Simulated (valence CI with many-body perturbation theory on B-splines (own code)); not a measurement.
The numbers below are computed, except where a source is named.
## Rn62+: magnetic and hyperfine properties of the levels

Method: valence CI with perturbative core correlation (CI+MBPT): six valence electrons over a frozen Dirac-Fock core [Ar], a basis of 7 s, 7 p, 8 d, 6 f, 4 g, 1 h functions for each j, with the one-electron correlation potential Σ1 (screened to all orders), the two-electron term Σ2, the three-electron term Σ3, Breit, model QED; selected single and double excitations, second order for the rest, scaled by the run's own slope (own B-spline code, finite nucleus).

No measured spectrum was set against this ion. As an estimate, large intervals hold to a few tenths of a per cent, small ones and those within an open d or f shell to about a per cent. Core correlation moves these levels by up to 20000 cm⁻¹, and in measured spectra 5 to 20 % of such shifts remained as error; rates that hang on mixing are uncertain with them. Among the levels kept, up to 1100 cm⁻¹ of a level comes from second order outside the variational space, and about a tenth of that is noise between levels of different J, which matters for small intervals. The list stops below the first excitations out of the core. Only levels of the ground parity were solved; by the run's estimate the other parity begins above the list, which can be wrong where configurations are misplaced.

A/g_I is the dipole constant over the nuclear g factor μ/I (μ in nuclear magnetons, uniformly magnetised nucleus), B/Q the quadrupole constant per barn. Both hold the static response of the core; the bare values leave it out. Large factors of s and p1/2 electrons are usually good to 5 to 10 %; those of open d and f shells near neutrality can be off by tens of per cent, and small factors of p3/2, d and f electrons come from cancelling terms and can be off by a factor of two or in sign, in half-filled shells by more. B is blank for J = 1/2, where it vanishes, and for nearly pure S terms. Energies count from the lowest level. Levels with J = 0 are left out.

Levels are named by their leading jj configuration (3d3/2^4 stands for four electrons in 3d with j = 3/2), which in mixed levels can hold well under half, so a name can repeat and another be missing. Letters in brackets count levels of one name in rising energy.

| Level | E (cm⁻¹) | g | A/g_I (MHz) | A/g_I bare | B/Q (MHz/b) | B/Q bare |
| --- | --- | --- | --- | --- | --- | --- |
| (3d3/2^4 3d5/2^2) J=4 | 0 | 1.212 | 64800 | 66200 | 113000 | 114000 |
| (3d3/2^4 3d5/2^2) J=2 | 81251 | 1.230 | 63800 | 65300 | -72900 | -73100 |
| (3d3/2^3 3d5/2^3) J=3 [a] | 1092000 | 1.307 | 40700 | 42500 | 511 | 350 |
| (3d3/2^3 3d5/2^3) J=4 [a] | 1095300 | 1.178 | 67500 | 68800 | 103000 | 104000 |
| (3d3/2^3 3d5/2^3) J=1 [a] | 1142800 | 1.222 | 69800 | 71300 | -42200 | -42300 |
| (3d3/2^3 3d5/2^3) J=6 | 1164900 | 1.090 | 93700 | 94500 | -120000 | -121000 |
| (3d3/2^3 3d5/2^3) J=5 | 1168700 | 1.121 | 83100 | 84100 | 60200 | 60600 |
| (3d3/2^3 3d5/2^3) J=2 [a] | 1244600 | 0.995 | 113000 | 113000 | -83400 | -83700 |
| (3d3/2^3 3d5/2^3) J=3 [b] | 1258600 | 1.063 | 99400 | 100000 | 11100 | 10900 |
| (3d3/2^3 3d5/2^3) J=4 [b] | 1397500 | 1.045 | 104000 | 105000 | -103000 | -104000 |
| (3d3/2^3 3d5/2^3) J=1 [b] | 1411300 | 1.259 | 36000 | 37500 | 85000 | 85400 |
| (3d3/2^3 3d5/2^3) J=2 [b] | 1415500 | 1.110 | 86600 | 87500 | 163000 | 163000 |
| (3d3/2^3 3d5/2^3) J=3 [c] | 1418200 | 1.050 | 103000 | 104000 | -136000 | -137000 |
| (3d3/2^2 3d5/2^4) J=2 [a] | 2232500 | 1.414 | 8540 | 10900 | -37200 | -37400 |
| (3d3/2^2 3d5/2^4) J=4 [a] | 2282400 | 1.097 | 87700 | 88600 | 30600 | 31100 |
| (3d3/2^2 3d5/2^4) J=3 [a] | 2313900 | 1.197 | 62000 | 63300 | -38800 | -39000 |
| (3d3/2^2 3d5/2^4) J=5 | 2321700 | 1.080 | 95800 | 96500 | -83600 | -84000 |
| (3d3/2^2 3d5/2^4) J=6 | 2347800 | 1.044 | 104000 | 104000 | -116000 | -116000 |
| (3d3/2^2 3d5/2^4) J=3 [b] | 2395700 | 0.978 | 118000 | 119000 | -1480 | -1460 |
| (3d3/2^2 3d5/2^4) J=1 | 2411800 | 0.971 | 121000 | 121000 | -36000 | -36200 |
| (3d3/2^2 3d5/2^4) J=4 [b] | 2426100 | 1.032 | 109000 | 110000 | 8160 | 8030 |
| (3d3/2^2 3d5/2^4) J=2 [b] | 2445500 | 1.042 | 105000 | 105000 | -76200 | -76700 |

Run time: the run behind this needed 4.5 min (wall time) on one thread of Intel Xeon at 2.3 GHz. The host was shared with other jobs, which can slow a run.
